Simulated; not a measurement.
**Nudged elastic band run: F$_{3}$H$_{5}$Si$_{2}$**

input.yaml

```yaml
crystal:
  periodic: [false, false, false]
  atoms:
    - { symbol: Si, position_ang: [-0.889471, -0.69298, -0.779859] }
    - { symbol: Si, position_ang: [0.155545, 1.300782, -0.196161] }
    - { symbol: F, position_ang: [-0.614639, -1.086867, -2.313864] }
    - { symbol: F, position_ang: [-0.385521, -1.934955, 0.113474] }
    - { symbol: F, position_ang: [-2.483643, -0.60882, -0.592635] }
    - { symbol: H, position_ang: [1.803798, -0.854652, 2.222219] }
    - { symbol: H, position_ang: [1.316329, -1.255166, 1.796233] }
    - { symbol: H, position_ang: [-0.146104, 1.607586, 1.231889] }
    - { symbol: H, position_ang: [1.62491, 1.148057, -0.401165] }
    - { symbol: H, position_ang: [-0.381202, 2.376815, -1.080031] }
basis:
  gaussian: { orbitals: def2-SVP }
hamiltonian:
  xc: pbe0
neb:
  order_check: false
  images: 9
  f_tol: 0.05
  max_iterations: 60
  final_atoms:
    - { symbol: Si, position_ang: [-0.77620845, -1.91056464, -0.45484113] }
    - { symbol: Si, position_ang: [0.81509873, 1.89610367, 0.47174861] }
    - { symbol: F, position_ang: [-0.68919269, -1.66633477, -2.03159961] }
    - { symbol: F, position_ang: [-1.87784152, -3.03653522, -0.18560531] }
    - { symbol: F, position_ang: [-1.29001714, -0.55345687, 0.22525638] }
    - { symbol: H, position_ang: [1.34282636, 0.69327367, 1.18407944] }
    - { symbol: H, position_ang: [0.52444261, -2.30758547, 0.09145636] }
    - { symbol: H, position_ang: [-0.45613688, 2.34310884, 1.1078678] }
    - { symbol: H, position_ang: [1.82915959, 2.98955029, 0.55284912] }
    - { symbol: H, position_ang: [0.57787139, 1.55224051, -0.96111164] }
  initial_path:
    images:
      - { positions_ang: [[-0.889471, -0.69298, -0.779859], [0.155545, 1.300782, -0.196161], [-0.614639, -1.086867, -2.313864], [-0.385521, -1.934955, 0.113474], [-2.483643, -0.60882, -0.592635], [1.803798, -0.854652, 2.222219], [1.316329, -1.255166, 1.796233], [-0.146104, 1.607586, 1.231889], [1.62491, 1.148057, -0.401165], [-0.381202, 2.376815, -1.080031]] }
      - { positions_ang: [[-0.86493013, -0.73601203, -0.71811884], [0.20167164, 1.30184409, -0.11484369], [-0.48372042, -1.24474861, -2.14306959], [-0.5643495, -1.93628522, 0.21913616], [-2.41146882, -0.62760618, -0.73375797], [1.71373505, -0.71200024, 1.96421911], [1.21271359, -1.17530746, 1.55184167], [-0.0748661, 1.55629298, 1.316646], [1.6350951, 1.16959415, -0.41385269], [-0.36387841, 2.40402852, -0.92810016]] }
      - { positions_ang: [[-0.84038927, -0.77904406, -0.65637867], [0.24779827, 1.30290618, -0.03352638], [-0.35280183, -1.40263022, -1.97227519], [-0.743178, -1.93761544, 0.32479832], [-2.33929465, -0.64639236, -0.87488093], [1.62367211, -0.56934848, 1.70621922], [1.10909819, -1.09544892, 1.30745034], [-0.00362821, 1.50499995, 1.40140301], [1.64528021, 1.19113129, -0.42654039], [-0.34655483, 2.43124205, -0.77616932]] }
      - { positions_ang: [[-0.8158484, -0.82207609, -0.59463851], [0.29392491, 1.30396828, 0.04779093], [-0.22188325, -1.56051183, -1.80148078], [-0.9220065, -1.93894565, 0.43046048], [-2.26712047, -0.66517854, -1.0160039], [1.53360916, -0.42669672, 1.44821932], [1.00548278, -1.01559038, 1.06305901], [0.06760969, 1.45370693, 1.48616001], [1.65546531, 1.21266844, -0.43922808], [-0.32923124, 2.45845557, -0.62423849]] }
      - { positions_ang: [[-0.79130753, -0.86510812, -0.53289835], [0.34005155, 1.30503037, 0.12910824], [-0.09096467, -1.71839344, -1.63068637], [-1.10083499, -1.94027587, 0.53612264], [-2.19494629, -0.68396472, -1.15712686], [1.44354622, -0.28404496, 1.19021943], [0.90186738, -0.93573184, 0.81866768], [0.13884758, 1.40241391, 1.57091702], [1.66565042, 1.23420558, -0.45191578], [-0.31190765, 2.48566909, -0.47230765]] }
      - { positions_ang: [[-0.76676666, -0.90814014, -0.47115818], [0.38617819, 1.30609246, 0.21042555], [0.03995391, -1.87627505, -1.45989197], [-1.27966349, -1.94160609, 0.6417848], [-2.12277212, -0.7027509, -1.29824983], [1.35348327, -0.1413932, 0.93221954], [0.79825197, -0.8558733, 0.57427635], [0.21008548, 1.35112088, 1.65567402], [1.67583552, 1.25574273, -0.46460347], [-0.29458407, 2.51288261, -0.32037681]] }
      - { positions_ang: [[-0.76865502, -1.10862504, -0.46789477], [0.47196229, 1.4240947, 0.26269016], [-0.10587541, -1.83428699, -1.5742335], [-1.3992991, -2.16059191, 0.47630678], [-1.95622112, -0.6728921, -0.99354859], [1.35135189, 0.02554017, 0.98259152], [0.7434901, -1.14621574, 0.47771235], [0.07684101, 1.54951848, 1.54611277], [1.70650033, 1.60250424, -0.26111295], [-0.12009298, 2.32075419, -0.44852378]] }
      - { positions_ang: [[-0.77054338, -1.30910994, -0.46463136], [0.5577464, 1.54209694, 0.31495477], [-0.25170473, -1.79229894, -1.68857503], [-1.5189347, -2.37957774, 0.31082876], [-1.78967013, -0.64303329, -0.68884735], [1.34922051, 0.19247354, 1.0329635], [0.68872823, -1.43655817, 0.38114835], [-0.05640346, 1.74791607, 1.43655153], [1.73716515, 1.94926575, -0.05762244], [0.05439812, 2.12862577, -0.57667074]] }
      - { positions_ang: [[-0.77243173, -1.50959484, -0.46136795], [0.64353051, 1.66009918, 0.36721939], [-0.39753405, -1.75031088, -1.80291655], [-1.63857031, -2.59856357, 0.14535073], [-1.62311913, -0.61317448, -0.3841461], [1.34708913, 0.35940692, 1.08333548], [0.63396636, -1.7269006, 0.28458435], [-0.18964793, 1.94631366, 1.32699029], [1.76782996, 2.29602727, 0.14586808], [0.22888921, 1.93649735, -0.70481771]] }
      - { positions_ang: [[-0.77432009, -1.71007974, -0.45810454], [0.72931462, 1.77810143, 0.419484], [-0.54336337, -1.70832282, -1.91725808], [-1.75820592, -2.81754939, -0.02012729], [-1.45656814, -0.58331568, -0.07944486], [1.34495774, 0.52634029, 1.13370746], [0.57920448, -2.01724304, 0.18802036], [-0.32289241, 2.14471125, 1.21742904], [1.79849477, 2.64278878, 0.3493586], [0.4033803, 1.74436893, -0.83296468]] }
      - { positions_ang: [[-0.77620845, -1.91056464, -0.45484113], [0.81509873, 1.89610367, 0.47174861], [-0.68919269, -1.66633477, -2.03159961], [-1.87784152, -3.03653522, -0.18560531], [-1.29001714, -0.55345687, 0.22525638], [1.34282636, 0.69327367, 1.18407944], [0.52444261, -2.30758547, 0.09145636], [-0.45613688, 2.34310884, 1.1078678], [1.82915959, 2.98955029, 0.55284912], [0.57787139, 1.55224051, -0.96111164]] }
```

Command:

```bash
$ dft run input.yaml --threads 2 --pin off --max-ram 3072MiB --backend cpu --events-out ev --progress --plain --runs-dir out
```

Output, in part (warnings, iteration lines, the closing report on the highest movable image, with atoms numbered from 0):

```
NEB end point (image 0): max|allowed force component| = 1.466e-2 eV/Å (the criterion of neb.relax_end_points is 1.000e-2)
NEB end point (image 10): max|allowed force component| = 1.816e-2 eV/Å (the criterion of neb.relax_end_points is 1.000e-2)
NEB iter   1: max|band force component| = 3.144e1 eV/Å  barrier→ = 12.4607 eV  barrier← = 12.7540 eV  Δτ_max = 0.2000 Å  (252 SCF iters)
NEB iter   2: max|band force component| = 1.178e1 eV/Å  barrier→ = 5.8123 eV  barrier← = 6.1055 eV  Δτ_max = 0.2000 Å  (242 SCF iters)
NEB iter   3: max|band force component| = 5.996e0 eV/Å  barrier→ = 4.4990 eV  barrier← = 4.7923 eV  Δτ_max = 0.2000 Å  (240 SCF iters)
NEB iter   4: max|band force component| = 2.454e0 eV/Å  barrier→ = 3.6206 eV  barrier← = 3.9139 eV  Δτ_max = 0.2000 Å  (233 SCF iters)
NEB iter   5: max|band force component| = 1.670e0 eV/Å  barrier→ = 3.5292 eV  barrier← = 3.8225 eV  Δτ_max = 0.2000 Å  (241 SCF iters)
NEB iter   6: max|band force component| = 3.254e0 eV/Å  barrier→ = 3.1786 eV  barrier← = 3.4719 eV  Δτ_max = 0.1015 Å  (240 SCF iters)
NEB iter   7: max|band force component| = 2.953e0 eV/Å  barrier→ = 3.0359 eV  barrier← = 3.3292 eV  Δτ_max = 0.1009 Å  (231 SCF iters)
NEB iter   8: max|band force component| = 2.310e0 eV/Å  barrier→ = 3.1411 eV  barrier← = 3.4344 eV  Δτ_max = 0.2000 Å  (236 SCF iters)
NEB iter   9: max|band force component| = 1.392e0 eV/Å  barrier→ = 3.1660 eV  barrier← = 3.4593 eV  Δτ_max = 0.2000 Å  (224 SCF iters)
NEB iter  10: max|band force component| = 1.950e0 eV/Å  barrier→ = 3.1860 eV  barrier← = 3.4792 eV  Δτ_max = 0.1001 Å  (231 SCF iters)
NEB iter  11: max|band force component| = 1.542e0 eV/Å  barrier→ = 2.8986 eV  barrier← = 3.1919 eV  Δτ_max = 0.0989 Å  (229 SCF iters)
NEB iter  12: max|band force component| = 1.397e0 eV/Å  barrier→ = 2.5228 eV  barrier← = 2.8161 eV  Δτ_max = 0.0998 Å  (222 SCF iters)
NEB iter  13: max|band force component| = 9.467e-1 eV/Å  barrier→ = 2.2578 eV  barrier← = 2.5511 eV  Δτ_max = 0.1012 Å  (225 SCF iters)
NEB iter  14: max|band force component| = 9.456e-1 eV/Å  barrier→ = 2.1456 eV  barrier← = 2.4389 eV  Δτ_max = 0.1011 Å  (223 SCF iters)
NEB iter  15: max|band force component| = 7.733e-1 eV/Å  barrier→ = 2.3627 eV  barrier← = 2.6560 eV  Δτ_max = 0.1021 Å  (229 SCF iters)
NEB iter  16: max|band force component| = 2.005e0 eV/Å  barrier→ = 2.4604 eV  barrier← = 2.7537 eV  Δτ_max = 0.0502 Å  (227 SCF iters)
NEB iter  17: max|band force component| = 1.220e0 eV/Å  barrier→ = 2.3934 eV  barrier← = 2.6867 eV  CI = image 4  Δτ_max = 0.0988 Å  (213 SCF iters)
NEB iter  18: max|band force component| = 1.381e0 eV/Å  barrier→ = 2.3589 eV  barrier← = 2.6521 eV  CI = image 4  Δτ_max = 0.1004 Å  (223 SCF iters)
NEB iter  19: max|band force component| = 1.564e0 eV/Å  barrier→ = 2.4719 eV  barrier← = 2.7652 eV  CI = image 4  Δτ_max = 0.2000 Å  (213 SCF iters)
NEB iter  20: max|band force component| = 1.772e0 eV/Å  barrier→ = 2.6509 eV  barrier← = 2.9442 eV  CI = image 4  Δτ_max = 0.2000 Å  (224 SCF iters)
NEB iter  21: max|band force component| = 7.509e-1 eV/Å  barrier→ = 3.0783 eV  barrier← = 3.3716 eV  CI = image 4  Δτ_max = 0.2000 Å  (235 SCF iters)
NEB iter  22: max|band force component| = 7.866e-1 eV/Å  barrier→ = 3.0979 eV  barrier← = 3.3911 eV  CI = image 4  Δτ_max = 0.0986 Å  (237 SCF iters)
NEB iter  23: max|band force component| = 2.535e-1 eV/Å  barrier→ = 3.0902 eV  barrier← = 3.3835 eV  CI = image 4  Δτ_max = 0.0381 Å  (229 SCF iters)
NEB iter  24: max|band force component| = 1.330e-1 eV/Å  barrier→ = 3.0858 eV  barrier← = 3.3791 eV  CI = image 4  Δτ_max = 0.0512 Å  (226 SCF iters)
NEB iter  25: max|band force component| = 2.018e-1 eV/Å  barrier→ = 3.0853 eV  barrier← = 3.3786 eV  CI = image 4  Δτ_max = 0.0237 Å  (231 SCF iters)
NEB iter  26: max|band force component| = 9.671e-2 eV/Å  barrier→ = 3.0828 eV  barrier← = 3.3761 eV  CI = image 4  Δτ_max = 0.0255 Å  (228 SCF iters)
NEB iter  27: max|band force component| = 8.360e-2 eV/Å  barrier→ = 3.0824 eV  barrier← = 3.3756 eV  CI = image 4  Δτ_max = 0.0128 Å  (230 SCF iters)
NEB iter  28: max|band force component| = 7.674e-2 eV/Å  barrier→ = 3.0817 eV  barrier← = 3.3750 eV  CI = image 4  Δτ_max = 0.0255 Å  (222 SCF iters)
NEB iter  29: max|band force component| = 5.322e-2 eV/Å  barrier→ = 3.0809 eV  barrier← = 3.3742 eV  CI = image 4  Δτ_max = 0.0256 Å  (225 SCF iters)
NEB iter  30: max|band force component| = 4.070e-2 eV/Å  barrier→ = 3.0801 eV  barrier← = 3.3734 eV  CI = image 4  Δτ_max = 0.0255 Å  (224 SCF iters)
NEB iter  31: max|band force component| = 6.815e-2 eV/Å  barrier→ = 3.0794 eV  barrier← = 3.3727 eV  CI = image 4  Δτ_max = 0.0255 Å  (28 SCF iters)
NEB iter  32: max|band force component| = 6.255e-2 eV/Å  barrier→ = 3.0787 eV  barrier← = 3.3720 eV  CI = image 4  Δτ_max = 0.0255 Å  (223 SCF iters)
NEB iter  33: max|band force component| = 6.806e-2 eV/Å  barrier→ = 3.0781 eV  barrier← = 3.3714 eV  CI = image 4  Δτ_max = 0.0255 Å  (221 SCF iters)
NEB iter  34: max|band force component| = 7.674e-2 eV/Å  barrier→ = 3.0775 eV  barrier← = 3.3708 eV  CI = image 4  Δτ_max = 0.0255 Å  (224 SCF iters)
NEB iter  35: max|band force component| = 8.418e-2 eV/Å  barrier→ = 3.0769 eV  barrier← = 3.3702 eV  CI = image 4  Δτ_max = 0.0255 Å  (224 SCF iters)
NEB iter  36: max|band force component| = 8.168e-2 eV/Å  barrier→ = 3.0765 eV  barrier← = 3.3698 eV  CI = image 4  Δτ_max = 0.0510 Å  (216 SCF iters)
NEB iter  37: max|band force component| = 4.929e-2 eV/Å  barrier→ = 3.0760 eV  barrier← = 3.3693 eV  CI = image 4  Δτ_max = 0.0000 Å  (440 SCF iters)
Total energy: -23962.27054545 eV, -880.5972003350 hartree
Atom 0 at    -0.851572    -1.038416    -0.410207 Å, force    -0.003115     0.001829    -0.018770 eV/Å
Atom 1 at     0.660311     1.092689     0.237159 Å, force     0.002631    -0.005223    -0.003075 eV/Å
Atom 2 at    -0.490052    -1.520416    -1.913920 Å, force    -0.002523     0.008477     0.013676 eV/Å
Atom 3 at    -1.201124    -2.387943     0.414710 Å, force    -0.001170     0.006756    -0.003240 eV/Å
Atom 4 at    -2.249347    -0.232328    -0.551061 Å, force     0.010833    -0.013605     0.009318 eV/Å
Atom 5 at     1.543936    -0.112490     1.118642 Å, force     0.005782    -0.001999     0.009443 eV/Å
Atom 6 at     0.801538    -0.518323     0.584008 Å, force    -0.007688     0.003946    -0.001919 eV/Å
Atom 7 at    -0.270913     1.397002     1.351850 Å, force    -0.002443     0.002000    -0.000646 eV/Å
Atom 8 at     1.935662     1.894738     0.299509 Å, force    -0.000647    -0.003334    -0.001201 eV/Å
Atom 9 at     0.121563     1.425286    -1.130590 Å, force    -0.001661     0.001152    -0.003585 eV/Å
Dipole moment:     0.511113     0.398690     0.297258 e Å
```

It converged. The band force fell under the threshold earlier too, but the program's further tests of the path sent the band on. Neighbouring images differ by up to 2.5 eV, so the band resolves the path poorly. A vibrational analysis at the climbing image gives one clearly imaginary mode, 1583i cm⁻¹: a first-order saddle point. The orbitals stay closed-shell, which can raise the energy where a bond breaks towards radicals; this wasn't checked here.

Final band (atoms are numbered from 1 in the order of the input):

```tsv
image	path coordinate (Å)	energy (eV)	Si1–Si2 (Å)	H6–H7 (Å)	Si1–H7 (Å)
0	0.00	0.00	2.33	0.76	3.44
1	0.85	0.01	2.33	0.76	3.23
2	1.70	0.24	2.34	0.76	2.75
3	2.55	1.22	2.41	0.77	2.39
4	3.41	3.08	2.69	1.00	2.00
5	4.31	0.54	3.13	1.64	1.49
6	5.21	-0.17	3.63	2.18	1.46
7	6.11	-0.26	4.04	2.72	1.47
8	7.00	-0.28	4.21	2.83	1.47
9	7.90	-0.29	4.36	3.21	1.47
10	8.80	-0.29	4.23	3.30	1.47
```

Time of the run: 13 min on 2 threads of Arm Neoverse V1, on a shared host, peak memory 0.25 GiB.
